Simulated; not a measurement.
Reaction (substitution at a C–C bond): `CCCCO` + `[CH3][Mg][OH]` → `C[O][Mg][CH3]` + `CCCO`

Isolated molecules relaxed with PBE0-D4/def2-TZVP; ΔE leaves out vibrations. CBS: MP2 limit from def2 TZ/QZ plus the TZ coupled-cluster correction, frozen cores. Functionals use def2-TZVPP. For Mg outer-core shells are correlated without core-valence functions, which leaves a few kJ/mol of doubt a bond. Each species was taken in one conformer, which may not be the lowest.

```
      level  ΔE (kcal/mol)
     PBE-D4           12.4
  revPBE-D4           12.6
    BLYP-D4           11.3
    ωB97X-V           12.8
    ωB97M-V           13.5
     B2PLYP           12.4
    r2SCAN0           13.1
HF/def2-SVP            7.8
```

(1) What does CCSD(T)/CBS give? (Estimate.)

Largest T1 diagnostic among the species: 0.010.

Results:

(1) The calculation gave: +14.1 kcal/mol. The listed levels differ from it by -1.7, -1.5, -2.8, -1.3, -0.6, -1.7, -1.0, -6.3 kcal/mol.

At CCSD(T), def2-SVP lies −3.6 kcal/mol from the extrapolated value and def2-TZVPP −0.4 kcal/mol. From BLYP to BHLYP (50 % exact exchange), in def2-TZVPP and without D4, ΔE moves by +1.4 kcal/mol. In def2-TZVPP, CCSD(T) changes the Hartree–Fock value by +2.9 kcal/mol (the triples alone add +0.2 kcal/mol) and MP2 changes it by +4.4 kcal/mol.

CCSD(T)/CBS has its own doubt, a few kJ/mol and more with outer-core shells, so smaller differences from it don't rank the levels.

Wall times of runs on species here (7 to 15 atoms): revPBE-D4/def2-TZVPP single point (4 runs), 0.55 to 2.6 s each; PBE0-D4/def2-TZVPP single point (4 runs), 0.7 to 3.4 s each; wB97M-V/def2-TZVPP single point (4 runs), 2.8 to 14 s each; PBE0-D4/def2-TZVP vibrational analysis (4 runs), 21 s to 3.7 min each. They ran on 2 to 4 threads of Arm Neoverse V1 or Arm Neoverse V2 (where recorded). Some hosts were shared, so the times are rough. The program was a development build.
